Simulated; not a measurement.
Neutral oganesson inside a hard spherical wall (all orbitals vanish at R), configuration held at [Rn] 5f14 6d10 7s2 7p6 and not refilled when levels cross. Method: scalar-relativistic Kohn-Sham, PBEsol, spin-polarised, spherical densities, finite nucleus; Fermi nuclear charge, rms radius 6.14 fm (estimated from 0.836 A^(1/3) + 0.57 fm); computed with a radial shooting solver on a logarithmic mesh with Libxc functionals. Eigenvalues in eV for spin up, with the zero of energy where the potential of the charges vanishes at infinity; a dash marks a level that is unbound or too diffuse for the functional's potential to be trusted. A positive occupied level is held by the wall or, in an anion where self-interaction has pushed it up, behind a barrier. The pressure on the wall is -dE/dV.

R (bohr)  E (hartree)  kinetic (hartree)    e(6p)    e(6d)    e(7s)   e(7p)  e(7d, empty)  e(6f, empty)  pressure (GPa)
free      -54145.1780          75541.797  -112.02  -36.105  -27.819  -7.151             -             -               0
20        -54145.1780          75541.797  -112.02  -36.105  -27.819  -7.151             -             -        < 0.0001
15        -54145.1780          75541.797  -112.02  -36.105  -27.818  -7.151         1.061         2.501        < 0.0001
8         -54145.1756          75541.821  -111.90  -35.987  -27.708  -7.053         2.719         6.428           0.122
6         -54145.1375          75542.101  -110.91  -35.030  -26.840  -6.233         5.555         9.468            3.74
5         -54145.0075          75542.877  -108.96  -33.155  -25.183  -4.455         9.702        12.646            23.1
4         -54144.4166          75545.917  -103.91  -28.435  -21.023   0.948        20.379        19.469             173
3         -54141.0882          75561.449  -89.479  -15.280   -7.811  21.183        54.841        38.080            1960
2         -54111.1533          75681.943  -35.005   41.888   71.693  140.70        217.81        118.57           48500

Run times: 9 timed runs behind this needed 0.35 to 0.42 s of wall time each (median 0.38 s), on one thread (processor not recorded).
